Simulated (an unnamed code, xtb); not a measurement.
One start, two levels: C3H6Ge (intended: SMILES C#C[CH2][GeH3]), bond C3-H7 stretched by 0.5 A.

```xyz
10

C     -0.4404     1.9384    -1.3571
C      0.1360     1.0461    -0.7869
C      0.8369    -0.0367    -0.0954
Ge    -0.4314    -1.0610     0.9654
H     -0.9466     2.7216    -1.8574
H      1.6138     0.3916     0.5707
H      1.5325    -1.0034    -1.1780
H      0.3157    -2.2060     1.6955
H     -1.5162    -1.6602     0.0345
H     -1.1004    -0.1303     2.0088
```
Charge 0, spin multiplicity 1.

With GFN2-xTB (xtb) the first stationary point (minimum) lies 38.5 kcal/mol below the start; the intended bonds are there; point group Cs.

### Question
What does PBE0/def2-TZVP, restricted in the unnamed code give from the same start?

### Answer
The same connectivity: the first stationary point (minimum) lies 44.2 kcal/mol below the start; the intended bonds are there; point group Cs.
Distances (Å): C1–C2 1.202, C1–H5 1.064, C2–C3 1.443, C3–Ge4 1.978, C3–H6 1.093, C3–H7 1.093, Ge4–H8 1.539, Ge4–H9 1.535, Ge4–H10 1.535; angles (°): C2–C1–H5 179.4, C1–C2–C3 178.0, C2–C3–Ge4 111.3, C2–C3–H6 110.9, C2–C3–H7 110.9, Ge4–C3–H6 108.1, Ge4–C3–H7 108.1, H6–C3–H7 107.5, C3–Ge4–H8 108.8, C3–Ge4–H9 109.3, C3–Ge4–H10 109.3, H8–Ge4–H9 109.7, H8–Ge4–H10 109.7, H9–Ge4–H10 110.0.  Bonds are judged by distance (1.2 times the sum of covalent radii, 1.32 for bridging hydrogen, 1.5 where pieces are held stiffly; atoms across a flat four-ring of two O, N, S or halogen bridges, and doubly bridged s-block atoms, are not joined).
